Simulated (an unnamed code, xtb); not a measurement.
One start relaxed at several levels (xtb for GFN2-xTB, else the unnamed code in def2-TZVP; the unnamed code runs unrestricted): B2Cl3 (intended: SMILES Cl[B]B(Cl)Cl), all coordinates scaled by 0.88.

```xyz
5

Cl     0.1649     1.5904    -1.6189
B      0.1609     0.5591    -0.6365
B      0.0111    -0.3708     0.3411
Cl    -1.3623    -0.3430     1.1094
Cl     1.0254    -1.4357     0.8049
```
Charge 0, spin multiplicity 2.

Bonds are judged by distance (1.2 times the sum of covalent radii, 1.32 for bridging hydrogen, 1.5 where pieces are held stiffly; atoms across a flat four-ring of two O, N, S or halogen bridges, and doubly bridged s-block atoms, are not joined).

The multiplicity alone is fixed; the levels may sit in different spatial states.

```csv
level,first stationary point,lowering from it (kcal/mol),final structure,point group,B–B bonds (Å),B–Cl bonds (Å),lowest mode (cm⁻¹),"rough cost (core-s, shared machine)"
GFN2-xTB,minimum,0.0,same bonds,C2v,1.544,1.617 to 1.772,31,-
PBE,minimum,0.0,same bonds,C2v,1.587,1.677 to 1.771,56,200
PBE0,minimum,0.0,same bonds,C2v,1.585,1.668 to 1.760,63,500
```

GFN2-xTB: This xTB method has no spin polarisation; the multiplicity only sets the occupations.
PBE, PBE0: At the end point <S²> = 0.75.
